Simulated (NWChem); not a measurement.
System: CH5F2InO; SMILES of its parts O.[F][In]([CH3])[F]

```xyz
10

In     0.0003     0.2196     0.0990
F      1.5649    -0.8608     0.6915
F     -1.5634    -0.8613     0.6938
C     -0.0013     2.2596    -0.4939
H     -0.9177     2.7438    -0.1334
H      0.0326     2.3026    -1.5909
H      0.8816     2.7615    -0.0778
O     -0.0016    -1.5892    -1.3505
H     -0.7707    -1.9546    -0.8720
H      0.7682    -1.9559    -0.8743
```
Atoms are numbered in this order, from 1.

All runs: NWChem. Geometry: optimised at PBE0/def2-SVP. Not confirmed as a minimum by frequencies. def2 effective core potentials on In; no spin-orbit coupling.

For level PBE0/STO-3G (all-electron, non-relativistic):

highest occupied level (eV): -3.07
orbital gap (eV): 7.87
dipole (D): 1.57

**Question.** How do the values read with level PBE0/def2-SVP (core potentials) instead?

**Answer.** 
- highest occupied level (eV) = -8.86
- orbital gap (eV) = 8.03
- dipole (D) = 2.73
